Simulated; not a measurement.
Total energies of C2H3BClNO2, SMILES `BOC(Cl)OC#N`.

```xyz
10

B    -0.662   -1.549    1.207
O     0.260   -0.569    1.004
C     0.390    0.040   -0.205
Cl    1.981   -0.283   -0.902
O     0.249    1.432    0.067
C     0.157    2.193   -0.969
N     0.057    2.904   -1.870
H    -0.692   -2.022    2.298
H    -1.376   -1.876    0.304
H    -0.364   -0.270   -0.933
```

Total charge 0; spin multiplicity 1. Geometry: relaxed with PBE0-D4/def2-TZVP. It is one conformer, not always the lowest. Basis def2-TZVPP.

RPA on PBE orbitals: Hartree–Fock energy of these orbitals -765.88109 Eh, correlation -1.95762 Eh (frozen core).

```csv
functional,energy without D4 (Eh),D4 term (kJ/mol)
LDA (SPW92),-764.40138,–
BLYP,-768.30835,-50.3
r2SCAN,-768.18298,-5.9
B97M-V,-768.21584,–
B3LYP,-768.39830,-36.4
r2SCANh,-768.16233,-6.2
HSE06 (plane-wave form),-767.85208,-17.9
CAM-B3LYP,-768.26652,-19.5
LC-ωPBE,-768.04233,–
B2PLYP,-768.02703,–
```

(1) Give the same for PBE, revPBE, PBE0, r2SCAN0, BHLYP, ωB97X-V, ωB97M-V, PBE-QIDH. (Estimate.)

B3LYP takes the VWN-RPA correlation (the form of Gaussian; ORCA's B3LYP/G). HSE06 is the plane-wave form, built on full-range PBE exchange. The double hybrids freeze the cores in their second-order part.

Answers

(1) The program gave:
```json
{"functional": "PBE", "energy without D4 (Eh)": "-767.83544", "D4 term (kJ/mol)": "-22.8"}
{"functional": "revPBE", "energy without D4 (Eh)": "-768.20152", "D4 term (kJ/mol)": "-72.9"}
{"functional": "PBE0", "energy without D4 (Eh)": "-767.87470", "D4 term (kJ/mol)": "-19.3"}
{"functional": "r2SCAN0", "energy without D4 (Eh)": "-768.13309", "D4 term (kJ/mol)": "-6.8"}
{"functional": "BHLYP", "energy without D4 (Eh)": "-768.21349", "D4 term (kJ/mol)": "-26.4"}
{"functional": "ωB97X-V", "energy without D4 (Eh)": "-768.21494", "D4 term (kJ/mol)": "–"}
{"functional": "ωB97M-V", "energy without D4 (Eh)": "-768.26576", "D4 term (kJ/mol)": "–"}
{"functional": "PBE-QIDH", "energy without D4 (Eh)": "-767.74466", "D4 term (kJ/mol)": "–"}
```

LC-ωPBE has ω = 0.4 bohr⁻¹.

Wall times of runs on this molecule (10 atoms): LC-wPBE/def2-TZVPP single point, 3.1 s; PBE0-D4/def2-TZVPP single point, 3.9 s; wB97X-V/def2-TZVPP single point, 9 s; wB97M-V/def2-TZVPP single point, 14 s; PBE0-D4/def2-TZVP relaxation, 47 s; PBE0-D4/def2-TZVP vibrational analysis, 3.5 min. They ran on 4 threads of Arm Neoverse V2. The hosts were shared, so the times are rough. The program was a development build.
